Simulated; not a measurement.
An input meant for Be₂Br₂⁺ (charge 1, doublet).

```yaml
crystal:
  periodic: [false, false, false]
  atoms:
    - {symbol: Be, position_ang: [-0.211415, -0.726392, -0.446486]}
    - {symbol: Be, position_ang: [0.576138, 1.950061, 1.212789]}
    - {symbol: Br, position_ang: [-1.182559, -1.011284, -2.063815]}
    - {symbol: Br, position_ang: [0.817835, -0.212385, 1.297502]}
basis:
  gaussian: {orbitals: 6-31G}
total_charge: 1
magnetization: {spin_polarized: true, initial_magnetization: 2}
hamiltonian: {xc: {name: PBE-QIDH}}
scf: {omitted_lower_state_checks: [starts]}
output: {forces: true}
```

```sh
$ dft run in.yaml --threads 4 --pin off --events-out ev --progress --plain --max-ram 3916MiB
```

Shortened log:

```
Error: a molecule whose nuclei and cores have a total charge of 78 cannot have a net charge of 1 together with 2 unpaired electrons
```

Question: Something in this input is off. What?

Answer: The number of unpaired electrons doesn't fit the electron count. The input was rejected before any iteration.

Time and hardware: the calculation behind this (4 atoms in its input) lasted 0.05 s of wall time on 4 threads of Intel Xeon at 2.5 GHz. The host was shared, and the program was a development build.
